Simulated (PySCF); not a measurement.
# Structure from NMR data

The spectra below were simulated for a compound C₄H₁₁NSi.

¹H NMR (500 MHz, computed): δ 5.60 (m, 1H), 2.73 (s, 3H), 2.20 (m, 1H), 2.12 (m, 1H), 1.43 (m, 2H), 1.28 (m, 2H), 0.06 (br s, 1H).

¹³C{¹H} NMR (computed): δ 30.3 (CH3), 17.9 (CH2), 16.0 (CH2).

- σ from GIAO-PBE0/pcSseg-1
- structure optimised with GFN2-xTB
- code: PySCF
- one conformer, non-relativistic Hamiltonian, gas phase, averaged over atoms made equivalent by symmetry, fast rotation or ring inversion

Referencing at the same level of theory: ¹H and ¹³C vs TMS.

Choose the structure that fits.
A. N[SiH2]C1CCC1
B. CN[SiH]1CCC1
C. C[C@@H]1C[Si@@H](C)N1

Answers

B. 

The formula gives 1 degree of unsaturation (1 ring in the answer). 3 carbon signals for 4 carbons: some carbons are equivalent by symmetry or fast rotation. Carbon types of the structure: 3 × CH2, 1 × CH3, leaving 2 H on heteroatoms. δC 30.3: methyl carbon bonded to N; pulled downfield by the heteroatom. δC 17.9: sp3 CH2 in a ring; aliphatic region, no heteroatom directly attached. δH 2.73: hydrogen on a methyl carbon bonded to N; its carbon carries N, which withdraws density. δH 1.43, 1.28: hydrogen on an sp3 CH2 bonded to Si. δH 0.06: hydrogen on a nitrogen bonded to C, Si; labile proton, position sensitive to the medium.

The others: N[SiH2]C1CCC1 has carbons computed at 22.4, 21.0, 17.6, with a different DEPT pattern; C[C@@H]1C[Si@@H](C)N1 would give 4 carbon signals, not 3.

Exchangeable OH/NH protons stand at their gas-phase positions; hydrogen bonding in a real sample shifts them, mostly to higher δ. Shifts are as computed. Against solution values, carbons near 30 ppm lie about +3 ppm off and those near 130 ppm about +5 ppm (rms about the fit 2.1 ppm; single classes can miss by 10 ppm). Of 1328 compounds with measured shifts, 309 miss one by over three times the rms of a fit or turn the order of signals round; such compounds aren't used in these exercises. Signals without a measured value on file couldn't be tested in this way; 1H shifts scatter by 0.2 ppm about their fit, and single ones miss by 0.5 ppm. No couplings were computed; multiplicities are counted from neighbouring protons, with m where these are inequivalent, close in shift, in a saturated or five-membered ring or joined by F or P, and br s for small geminal =CH2 splittings.

Timing: 3 timed runs behind this (PBE0/pcSseg-1 NMR shielding; inputs of 17 atoms) took 16 to 38 s of wall time each, on one thread of Arm Neoverse N1 or Arm Neoverse V1 (where recorded). Some hosts were shared, so the times are rough.
